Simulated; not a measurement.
The numbers below are computed, except where a source is named.
Species: Th LXXXIX. Configuration: [He].

Level of theory: scalar-relativistic Kohn-Sham, LB94 model potential, spin-polarised, spherical densities, finite nucleus; Fermi nuclear charge, rms radius 5.7848 fm (a radial shooting solver on a logarithmic mesh with Libxc functionals).

Energy parts (eV):
kinetic: 328450.23
electron-nucleus: -579436.77
Hartree: 3718.91
(The LB94 potential has no energy functional, so no total or exchange-correlation energy is given.)

Orbitals (lengths in bohr, moments of r in powers of bohr; r(90%) holds 90 % of the orbital's charge):
orbital  occ.  eigenvalue (eV)      <r>      <r^2>  <1/r>  r(90%)
1s          2        -123438.6  0.01403  0.0002754  118.4  0.0259
2s          0        -31644.34  0.05665   0.003805  29.27  0.0880
2p          0        -28553.60  0.05160   0.003239  24.77  0.0838

The highest occupied level is 1s at -123439 eV. For comparison, the ionisation energy in NIST's Atomic Spectra Database is 123091 eV (theoretical). In exact Kohn-Sham theory the highest level is minus the ionisation energy, but local and semilocal functionals leave it too shallow, through self-interaction and a potential that decays too fast; potentials with the right tail come closer. The electron density at the nucleus is 4.808e+06 e/bohr^3 (large components only). The density falls to 0.001 e/bohr^3 at r = 0.11 bohr. Summed over all electrons, <r^2> = 0.0005509 bohr^2, which gives a Langevin (diamagnetic) susceptibility term of -0.000436 x 10^-6 cm^3/mol.

Beside tabulated values, note that scalar-relativistic runs lack spin-orbit coupling.

Run time: the run behind this needed 0.04 s of wall time on one thread (processor not recorded).
